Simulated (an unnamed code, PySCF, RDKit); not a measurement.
Two conformers of C4H6S (SMILES C=CSC=C), B3LYP-D3(BJ)/def2-TZVP minima.
Conformer 1 (charge 0, multiplicity 1):
```xyz
11

C      2.27515    -0.31949    -0.09485
C      1.10543     0.05724     0.40943
S      0.16282     1.38706    -0.24097
C     -1.48581     0.82669    -0.03454
C     -1.91168    -0.40458     0.23256
H      2.87410    -1.06909     0.40574
H      2.67438     0.11342    -1.00297
H      0.70415    -0.39053     1.31212
H     -2.18902     1.64352    -0.15208
H     -2.96888    -0.59731     0.35525
H     -1.24063    -1.24694     0.32813
```
Conformer 2 (charge 0, multiplicity 1):
```xyz
11

C      2.626    -0.198    -0.311
C      1.337    -0.278     0.000
S      0.067     0.569    -0.865
C     -1.362     0.069     0.021
C     -2.597     0.448    -0.289
H      3.359    -0.748     0.263
H      2.989     0.405    -1.133
H      0.997    -0.889     0.827
H     -1.171    -0.586     0.863
H     -2.811     1.101    -1.125
H     -3.435     0.106     0.302
```

No zero-point or thermal terms.

Correlated levels freeze the cores.

The values were computed with the unnamed code (Gaussian orbitals); PySCF for the dispersion terms; RDKit for the force fields. Each number belongs to the level named beside it.

One of these levels gives 27.0 meV for the electronic energy of conformer 2 less that of conformer 1. Name it.
(A) SCS-MP2/cc-pV(T+d)Z
(B) MMFF94
(C) PBE/def2-TZVPP
(D) revPBE-D3(BJ)/def2-TZVPP

D, revPBE-D3(BJ)/def2-TZVPP. The others give -162.9 (MMFF94), 9.8 (PBE/def2-TZVPP), 49.1 (SCS-MP2/cc-pV(T+d)Z)

The unnamed code is an electronic-structure program.
